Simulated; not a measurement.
Starting geometry of a relaxation: Cl2H4OSi2 (intended: SMILES [SiH3]O[SiH](Cl)Cl), bond Si1-H6 stretched by 0.9 A.

```xyz
9

Si    -1.3739    -0.3175     0.1791
O     -0.0679     0.1126     1.2185
Si     1.2964     0.4815     0.2260
Cl     0.9282     2.1244    -1.0283
Cl     1.9144    -1.1788    -0.9006
H     -0.8314    -2.2376    -1.1019
H     -1.7277     0.8036    -0.7051
H     -2.5498    -0.6368     1.0016
H      2.4117     0.8487     1.1107
```
Charge 0, spin multiplicity 1.

**Question.** Describe the outcome of relaxing it with PBE0/def2-TZVP, restricted.

**Answer.** After 12 energy evaluations the energy has fallen by 72.8 kcal/mol and the intended bonds are there. Against the start: Newly counted as bonds: Si1–H6 (2.37 → 1.48 Å). The end point (C1): minimum.

Final geometry:
```xyz
9

Si    -1.5230    -0.5141     0.0539
O     -0.0337     0.0018     0.5350
Si     1.4479     0.4928     0.1544
Cl     1.3599     2.1910    -0.9719
Cl     2.4122    -0.9457    -0.9234
H     -1.3920    -1.8023    -0.6688
H     -2.1398     0.5025    -0.8325
H     -2.3419    -0.6933     1.2748
H      2.2103     0.7675     1.3784
```

Bonds are judged by distance (1.2 times the sum of covalent radii, 1.32 for bridging hydrogen, 1.5 where pieces are held stiffly; atoms across a flat four-ring of two O, N, S or halogen bridges, and doubly bridged s-block atoms, are not joined).
